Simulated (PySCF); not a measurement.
C$_{6}$H$_{4}$Cl, charge +1, singlet, at a GFN2-xTB geometry (a state made from the parent by changing its charge); HF/6-31G, COSMO(2-propanol) (PySCF).

Input for PySCF:
```python
from pyscf import gto, scf, solvent

mol = gto.Mole()
mol.atom = '''
    Cl    2.216381   -0.589058   -0.070193
    C     0.576138   -0.227743   -0.018616
    C    -0.532843   -0.966882    0.011385
    C    -1.847665   -0.839468    0.051926
    C    -2.237982    0.515470    0.070485
    C    -1.240295    1.474178    0.044950
    C     0.087060    1.128712    0.002948
    H    -2.574496   -1.636494    0.070040
    H    -3.291658    0.748511    0.103622
    H    -1.510894    2.522620    0.058356
    H     0.872090    1.873745   -0.017190
'''
mol.basis = '6-31g'
mol.charge = 1
mol.spin = 0
mol.verbose = 3
mol.build()

mf = scf.RHF(mol)
mf = mf.PCM()
mf.with_solvent.method = 'COSMO'
mf.with_solvent.eps = 19.264
mf.kernel()
mf.analyze()
```

It wrote (shortened):

```
WARN: PCM is an experimental feature. It is still in testing.
Features and APIs may be changed in the future.

converged SCF energy = -688.601033921532
**** MO energy ****
MO #1   energy= -104.898174766151  occ= 2
MO #2   energy= -11.4568571898895  occ= 2
MO #3   energy= -11.4143710073664  occ= 2
MO #4   energy= -11.3442092499217  occ= 2
MO #5   energy= -11.3327130607226  occ= 2
MO #6   energy= -11.3278249619036  occ= 2
MO #7   energy= -11.3085239075237  occ= 2
MO #8   energy= -10.6382443464241  occ= 2
MO #9   energy= -8.10698998123094  occ= 2
MO #10  energy= -8.10192081922936  occ= 2
MO #11  energy= -8.10187989300415  occ= 2
MO #12  energy= -1.30457359854442  occ= 2
MO #13  energy= -1.22028698161215  occ= 2
MO #14  energy= -1.11122658470086  occ= 2
MO #15  energy= -1.09704768780615  occ= 2
MO #16  energy= -0.931663444682591 occ= 2
MO #17  energy= -0.878177746857363 occ= 2
MO #18  energy= -0.770112084020747 occ= 2
MO #19  energy= -0.736843856583973 occ= 2
MO #20  energy= -0.689428490499924 occ= 2
MO #21  energy= -0.665855961857187 occ= 2
MO #22  energy= -0.647616219877938 occ= 2
MO #23  energy= -0.606274180185053 occ= 2
MO #24  energy= -0.594617059947542 occ= 2
MO #25  energy= -0.541358205491524 occ= 2
MO #26  energy= -0.51838747339399  occ= 2
MO #27  energy= -0.441974116274943 occ= 2
MO #28  energy= -0.402733437031658 occ= 2
MO #29  energy= -0.0547515382503425 occ= 0
MO #30  energy= 0.0521502824642603 occ= 0
MO #31  energy= 0.075658304974201  occ= 0
MO #32  energy= 0.170695571006638  occ= 0
MO #33  energy= 0.231637510690136  occ= 0
MO #34  energy= 0.265025918155099  occ= 0
MO #35  energy= 0.284429917396409  occ= 0
MO #36  energy= 0.299035532510002  occ= 0
 ** Mulliken atomic charges  **
charge of    0Cl =      0.08578
charge of    1C =     -0.00335
charge of    2C =      0.42772
charge of    3C =     -0.10099
charge of    4C =     -0.03750
charge of    5C =     -0.07263
charge of    6C =     -0.06052
charge of    7H =      0.22568
charge of    8H =      0.18018
charge of    9H =      0.17190
charge of   10H =      0.18371

WARN: System has nonzero charge 1; the dipole moment is origin-dependent.
Location of origin: [0. 0. 0.]

Dipole moment(X, Y, Z, Debye): -5.02658, -0.67984,  0.14914
```
